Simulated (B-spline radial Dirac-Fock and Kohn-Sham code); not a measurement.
These are calculated numbers from a radial B-spline solver; the model is Dirac-Fock densities.

**Question.** This computed X-ray form factor belongs to an atom or ion in its tabulated ground configuration. Which?

```
sin θ/λ (Å⁻¹)      f₀
         0.09  32.949
         0.17  32.819
         0.32  32.369
         0.49  31.555
          0.6  30.879
         0.92  28.407
         1.71  21.290
         3.93   9.144
         4.83   6.887
```

**Answer.** Am⁶²⁺, with 33 electrons in [Ar] 3d10 4s2 4p3. f₀ tends to the number of electrons as s goes to zero, which the first rows give only roughly, and the rate of fall reflects the nuclear charge, 95.

**Question.** This computed X-ray form factor belongs to an atom or ion in its tabulated ground configuration. Which?

```
sin θ/λ (Å⁻¹)      f₀
          0.1  69.443
         0.35  63.733
         0.45  60.222
          1.1  36.824
          1.2  34.152
          1.4  29.571
          1.6  25.814
          3.5  11.770
            4  10.214
```

**Answer.** Fm³⁰⁺, with 70 electrons in [Xe] 4f14 5d2. f₀ tends to the number of electrons as s goes to zero, which the first rows give only roughly, and the rate of fall reflects the nuclear charge, 100.

**Question.** This computed X-ray form factor belongs to an atom or ion in its tabulated ground configuration. Which?

| sin θ/λ (Å⁻¹) | f₀ |
| --- | --- |
| 0.09 | 31.937 |
| 0.12 | 31.888 |
| 0.17 | 31.776 |
| 0.41 | 30.737 |
| 0.56 | 29.721 |
| 0.87 | 27.005 |
| 1.01 | 25.622 |
| 1.17 | 24.005 |
| 1.58 | 20.015 |

**Answer.** Po⁵²⁺, with 32 electrons in [Ar] 3d10 4s2 4p2. f₀ tends to the number of electrons as s goes to zero, which the first rows give only roughly, and the rate of fall reflects the nuclear charge, 84.
